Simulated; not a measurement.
`[SiH3][SiH](Br)Br` + `N[CH2][ZnH]` → `N[CH]([SiH3])[ZnH]` + `Br[SiH2]Br`  (formal exchange of groups at the Si–Si bond)

Calculated with an electronic-structure code (gas phase, PBE0-D4/def2-TZVP geometries, no zero-point term in ΔE). CBS: MP2 limit from def2 TZ/QZ plus the TZ coupled-cluster correction, frozen cores. Functionals use def2-TZVPP. B3LYP here is the variant with VWN-RPA as its local correlation; programs differ in this. For Br outer-core shells are correlated without core-valence functions, which leaves a few kJ/mol of doubt a bond. Scalar relativity is left out up to krypton. One conformer a species, not always the lowest.

Q: Is it downhill or uphill in electronic energy at CCSD(T)/CBS, and by how much? (An estimate is asked.)

A: Computed: Uphill: ΔE = +0.12 eV.

Q: What do these levels give: PBE-D4, ωB97X-V, ωB97M-V, PBE, PBE0, B3LYP, HF/def2-TZVPP, SCS-MP2/def2-TZVPP, CCSD/def2-TZVPP, SCS-MP2/def2-QZVPP, HF/CBS(def2), CCSD/CBS(def2)? (Estimate.)

A: The calculation gave: PBE-D4 0.19, ωB97X-V 0.15, ωB97M-V 0.09, PBE 0.19, PBE0 0.19, B3LYP 0.14, HF/def2-TZVPP 0.12, SCS-MP2/def2-TZVPP 0.07, CCSD/def2-TZVPP 0.12, SCS-MP2/def2-QZVPP 0.07, HF/CBS(def2) 0.11, CCSD/CBS(def2) 0.13 eV.

Largest T1 diagnostic among the species: 0.014.

Wall-clock times of runs on species here (5 to 11 atoms): PBE-D4/def2-TZVPP single point (4 runs), 1.4 to 3.5 s each; PBE0-D4/def2-TZVP vibrational analysis (3 runs), 32 s to 3.1 min each. They ran on 2 to 4 threads of various Arm Neoverse and Intel Xeon processors. The hosts were shared, and the program was a development build.
